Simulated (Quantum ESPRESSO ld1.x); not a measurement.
Input file for ld1.x (Quantum ESPRESSO 7.5):

```
 &input
    zed=101.0,
    iswitch=1,
    rel=2,
    dft='RXC-VWN',
    config='[Ar] 3d10 4s1',
    rel_dist='energy',
    lsmall=.true.,
    prefix='ld1',
    max_out_wfc=37,
    file_charge='ld1.rho',
 /
```

Command: `OMP_NUM_THREADS=1 ld1.x < ld1.in > ld1.out`

It prints (banner and zero overlaps left out):

```
     Program LD1 v.7.5 starts

     --------------------------- All-electron run ----------------------------

     dirac relativistic calculation

     atomic number is101.00
     dft =RXC-VWN   lsd =0 sic =0 latt =0  beta=0.20 tr2=1.0E-14
     Exchange-correlation= RXC-VWN
                           (   3   2   0   0   0   0   0)
     mesh =2153 r(mesh) =  99.57185 a.u. xmin = -8.00 dx = 0.00800
     1 Ry =  13.60569312 eV, c = 137.03599908

     n l j   nl                  e(Ry)          e(Ha)          e(eV)
     Spin orbit split results
     1 0 0.5 1S 1( 2.00)    -11030.4851     -5515.2426   -150077.3959
     2 0 0.5 2S 1( 2.00)     -2429.4276     -1214.7138    -33054.0469
     2 1 0.5 2P 1( 2.00)     -2362.4191     -1181.2096    -32142.3494
     2 1 1.5 2P 1( 4.00)     -1914.0961      -957.0481    -26042.6045
     3 0 0.5 3S 1( 2.00)      -879.6581      -439.8291    -11968.3587
     3 1 0.5 3P 1( 2.00)      -850.8155      -425.4078    -11575.9349
     3 1 1.5 3P 1( 4.00)      -739.7386      -369.8693    -10064.6567
     3 2 1.5 3D 1( 4.00)      -698.7441      -349.3720     -9506.8974
     3 2 2.5 3D 1( 6.00)      -676.9748      -338.4874     -9210.7108
     4 0 0.5 4S 1( 1.00)      -441.1053      -220.5527     -6001.5437
     Averaged results
     1 0     1S 1( 2.00)    -11030.4851     -5515.2426   -150077.3959
     2 0     2S 1( 2.00)     -2429.4276     -1214.7138    -33054.0469
     2 1     2P 1( 6.00)     -2063.5371     -1031.7686    -28075.8528
     3 0     3S 1( 2.00)      -879.6581      -439.8291    -11968.3587
     3 1     3P 1( 6.00)      -776.7643      -388.3821    -10568.4161
     3 2     3D 1(10.00)      -685.6825      -342.8412     -9329.1854
     4 0     4S 1( 1.00)      -441.1053      -220.5527     -6001.5437

     final scf error:  6.3E-15 reached in  19 iterations

     Etot =  -61518.414318 Ry,  -30759.207159 Ha, -837000.666630 eV

     Ekin =   82373.153995 Ry,   41186.576997 Ha, 1120743.854828 eV
     Encl = -151969.831463 Ry,  -75984.915731 Ha,-2067654.890838 eV
     Eh   =    8606.128429 Ry,    4303.064215 Ha,  117092.342386 eV
     Exc  =    -527.865280 Ry,    -263.932640 Ha,   -7181.973006 eV

     normalization and overlap integrals

     s(1S/1S) =  1.000000  <r> =   0.0118  <r2> =    0.0002  r(max) =   0.0068
     s(2S/2S) =  1.000000  <r> =   0.0487  <r2> =    0.0029  r(max) =   0.0418
     s(2P/2P) =  1.000000  <r> =   0.0389  <r2> =    0.0019  r(max) =   0.0299
     s(2P/2P) =  1.000000  <r> =   0.0503  <r2> =    0.0031  r(max) =   0.0392
     s(3S/3S) =  1.000000  <r> =   0.1252  <r2> =    0.0181  r(max) =   0.1182
     s(3P/3P) =  1.000000  <r> =   0.1168  <r2> =    0.0160  r(max) =   0.1083
     s(3P/3P) =  1.000000  <r> =   0.1357  <r2> =    0.0214  r(max) =   0.1271
     s(3D/3D) =  1.000000  <r> =   0.1159  <r2> =    0.0157  r(max) =   0.0968
     s(3D/3D) =  1.000000  <r> =   0.1213  <r2> =    0.0171  r(max) =   0.1016
     s(4S/4S) =  1.000000  <r> =   0.2463  <r2> =    0.0686  r(max) =   0.2468

     ------------------------ End of All-electron run ------------------------
```

Run on one thread of a shared host, so times are rough (Intel(R) Xeon(R) Processor @ 2.60GHz): 0.56 s of CPU time, 0.6 s wall, 19 iterations on 2153 mesh points.
